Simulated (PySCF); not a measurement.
This PySCF input asks for the NMR shieldings of SMILES CO[C@@H](C)CC(=O)C=O, C₆H₁₀O₃; the geometry comes from GFN2-xTB.

```python
import basis_set_exchange as bse
import numpy as np
from pyscf import gto, dft
from pyscf.prop import nmr

atoms = """
C    -2.680592    0.630024   -0.786272
O    -1.364159    0.230845   -1.068982
C    -0.529860    0.065170    0.064690
C    -0.847511   -1.200297    0.861890
C     0.901948    0.030098   -0.477983
C     1.955261    0.265640    0.555787
O     1.771528    0.410254    1.739093
C     3.377734    0.336822   -0.003387
O     3.653303    0.261788   -1.166006
H    -2.695661    1.521857   -0.147233
H    -3.137684    0.865523   -1.745796
H    -3.257685   -0.163784   -0.299802
H    -0.636559    0.941103    0.727398
H    -0.798892   -2.071324    0.212337
H    -0.127378   -1.307793    1.667602
H    -1.842043   -1.144571    1.296919
H     1.011576    0.789703   -1.257234
H     1.097821   -0.928427   -0.966081
H     4.139049    0.476619    0.785599
"""
names = dict.fromkeys(["C", "O", "H"], "pcSseg-1")
basis = {el: gto.basis.parse(bse.get_basis(n, elements=[el], fmt="nwchem")) for el, n in names.items()}
mol = gto.M(atom=atoms, basis=basis, charge=0, verbose=0)
mf = dft.RKS(mol, xc="PBE0")
mf.grids.level = 2
mf.grids.alignment = dft.numint.BLKSIZE   # the property module wants whole blocks of grid points
mf.conv_tol = 1e-9
mf.kernel()

calc = nmr.RKS(mf)   # GIAO
C = mf.mo_coeff
Co = C[:, mf.mo_occ > 0]
resp = mf.gen_response(singlet=True, hermi=2)
def vind(x):   # induced exchange potential for any number of trial vectors
    d = np.einsum("pi,xij,qj->xpq", C, 2 * x.reshape(-1, C.shape[1], Co.shape[1]), Co, optimize=True)
    return np.einsum("xpq,pi,qj->xij", resp(d - d.transpose(0, 2, 1)), C, Co, optimize=True).ravel()
mo1, _ = nmr.rhf.solve_mo1(calc, with_cphf=vind)
sigma = calc.kernel(mo1)
for i, s in enumerate(sigma):   # ppm
    w = np.linalg.eigvalsh((s + s.T) / 2)
    print("%2d %-2s iso %8.1f  s11 %8.1f  s22 %8.1f  s33 %8.1f" % (i, mol.atom_pure_symbol(i), w.mean(), *w))
```

Q: What does it print?

A: 
```
 0 C  iso    128.4  s11     92.3  s22    109.5  s33    183.4
 1 O  iso    291.5  s11    259.9  s22    274.7  s33    339.8
 2 C  iso    110.2  s11     84.7  s22     86.1  s33    159.8
 3 C  iso    168.1  s11    147.4  s22    167.7  s33    189.2
 4 C  iso    137.1  s11    108.7  s22    137.1  s33    165.4
 5 C  iso    -18.0  s11   -120.9  s22    -23.7  s33     90.6
 6 O  iso   -342.4  s11   -931.5  s22   -471.9  s33    376.0
 7 C  iso    -10.1  s11   -101.0  s22     -2.2  s33     73.1
 8 O  iso   -375.4  s11  -1011.2  s22   -488.2  s33    373.3
 9 H  iso     28.6  s11     25.1  s22     26.0  s33     34.8
10 H  iso     27.8  s11     23.5  s22     25.5  s33     34.4
11 H  iso     28.0  s11     23.7  s22     26.1  s33     34.1
12 H  iso     28.1  s11     25.6  s22     27.6  s33     31.0
13 H  iso     31.2  s11     27.8  s22     28.9  s33     36.9
14 H  iso     30.4  s11     25.7  s22     29.5  s33     35.9
15 H  iso     29.9  s11     25.5  s22     28.6  s33     35.7
16 H  iso     28.4  s11     23.9  s22     28.1  s33     33.1
17 H  iso     29.0  s11     25.5  s22     28.9  s33     32.5
18 H  iso     22.4  s11     21.5  s22     22.3  s33     23.5
```

These numbers come from an equivalent density-fitted implementation of the same equations, which agrees with the script to about 0.01 ppm for H and up to a few tenths of a ppm for heavy atoms, so last digits may differ.

Q: Turn these shieldings into chemical shifts. Scale: TMS for $^{13}$C (σref 186.93) and $^{1}$H (σref 31.72); $^{17}$O (σref 336.08) vs H2O (reference shieldings calculated alike).

A: Averaging equivalent atoms: C 5: 204.9; C 7: 197.0; C 2: 76.7; C 0: 58.5; C 4: 49.8; C 3: 18.8; O 8: 711.5; O 6: 678.5; O 1: 44.6; H 18: 9.27; H 12: 3.66; H 9/10/11: 3.58; H 16: 3.36; H 17: 2.74; H 13/14/15: 1.21 ppm. Unscaled 17O shifts of doubly bonded oxygen tend to come out too high, by tens of ppm or more. Experimental scales use liquid or dissolved standards, which lie at an offset from isolated H2O (liquid H2O: subtract about 36 ppm).

Size and cost of the density-fitted run: 203 basis functions, 35 s wall time on 1 thread of an Arm Neoverse V2, shared host; peak memory 0.97 GiB.
